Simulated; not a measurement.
Program: an electronic-structure code. Geometries: PBE0-D4/def2-TZVP. ΔE: electronic, gas phase. CBS: MP2 limit from def2 TZ/QZ plus the TZ coupled-cluster correction, frozen cores. DFT in def2-TZVPP. Each species was taken in one conformer, which may not be the lowest. Close contacts that the SMILES don't draw, and that count in the energies: Cl···Al 2.53 Å in `[AlH2][SiH2][SiH2]Cl`.

Reaction (redistribution): `[AlH2][SiH2][SiH2]Cl` + `NN([SiH3])[SiH3]` → `N[SiH2][SiH2]Cl` + `[AlH2][N]([SiH3])[SiH3]`

```json
{"level": "BLYP", "ΔE (eV)": "-2.91"}
{"level": "CCSD(T)/def2-SVP", "ΔE (eV)": "-2.71"}
```

(1) What does CCSD(T)/CBS give? (Best estimate.)

Largest T1 diagnostic among the species: 0.012.

Answers

(1) The program gave: -3.08 eV. The listed levels differ from it by 0.17, 0.37 eV.

At CCSD(T), def2-SVP lies +0.37 eV from the extrapolated value and def2-TZVPP +0.05 eV. From PBE to PBE0 (25 % exact exchange), in def2-TZVPP and without D4, ΔE moves by −0.14 eV. Leaving LDA and LC-ωPBE aside and taking each functional with its dispersion term where it has one, the values, not all of them listed here, spread over 0.51 eV, from BHLYP-D4 to PBE-D4. LDA lies +0.06 eV from PBE without D4.

CCSD(T)/CBS has its own doubt, a few kJ/mol and more with outer-core shells, so smaller differences from it don't rank the levels.

Wall times of runs on species here (10 to 12 atoms): CCSD(T)/def2-SVP single point (4 runs), 1.9 to 4.1 s each; LC-wPBE/def2-TZVPP single point (4 runs), 1.8 to 4.3 s each; PBE0-D4/def2-TZVP relaxation (4 runs), 16 to 47 s each; CCSD(T)/def2-TZVPP single point (4 runs), 30 s to 7.2 min each. They ran on 2 to 4 threads of various Arm Neoverse and Intel Xeon processors. The hosts were shared, and the program was a development build.
